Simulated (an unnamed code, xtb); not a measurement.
# A geometry optimisation of CH2AlClF+ with r2SCAN-D4/def2-SVP

The starting geometry of this gas-phase singlet has its atoms placed at random.

```yaml
atoms:
  - { symbol: C, position_ang: [1.3170, 0.1235, 1.7369] }
  - { symbol: Al, position_ang: [-0.9328, 1.4622, 0.7245] }
  - { symbol: Cl, position_ang: [1.0496, -0.2081, -1.1661] }
  - { symbol: F, position_ang: [1.1975, -1.4472, 0.2234] }
  - { symbol: H, position_ang: [0.9075, 0.3546, 0.1697] }
  - { symbol: H, position_ang: [0.4020, -0.8209, -1.8750] }
```

Q: Guess where an optimisation with r2SCAN-D4/def2-SVP ends from this start.

A: It loosens into CHAlF + ClH, which stay close as a complex (formulas without charges). Distances that change by over a tenth: C1–Al2 (2.81 → 2.28 Å), Cl3–F4 (1.87 → 3.02 Å), Cl3–H6 (1.14 → 1.30 Å). Contacts that open: Cl3–H5 (1.46 → 2.68 Å). Contacts that close: C1–F4 (2.18 → 1.29 Å), C1–H5 (1.64 → 1.12 Å).

The energy falls by 10.97 eV over 20 steps:

| step | E − E(last) (eV) |
| --- | --- |
| 1 | 10.968 |
| 3 | 4.978 |
| 5 | 2.000 |
| 7 | 0.822 |
| 9 | 0.490 |
| 12 | 0.130 |
| 14 | 0.014 |
| 16 | 0.001 |
| 18 | 0.000 |
| 20 | 0.000 |

Final geometry (Å):

```yaml
atoms:
  - { symbol: C, position_ang: [0.8952, 0.0369, 0.7503] }
  - { symbol: Al, position_ang: [-1.1134, 1.1092, 0.9004] }
  - { symbol: Cl, position_ang: [0.8324, 0.1506, -1.6816] }
  - { symbol: F, position_ang: [0.9651, -1.2265, 1.0080] }
  - { symbol: H, position_ang: [1.9264, 0.4610, 0.7433] }
  - { symbol: H, position_ang: [0.4352, -1.0671, -1.9070] }
```

From the same start GFN2-xTB ends elsewhere, differing in Al2–Cl3 (2.12 against 3.37 Å here).

From so rough a start the end depends on the optimiser's path, so another program may land elsewhere. The end wasn't checked by frequencies. Run with the unnamed code, 28 s on 1 thread of Intel(R) Xeon(R) 6975P-C (Granite Rapids) (shared host).
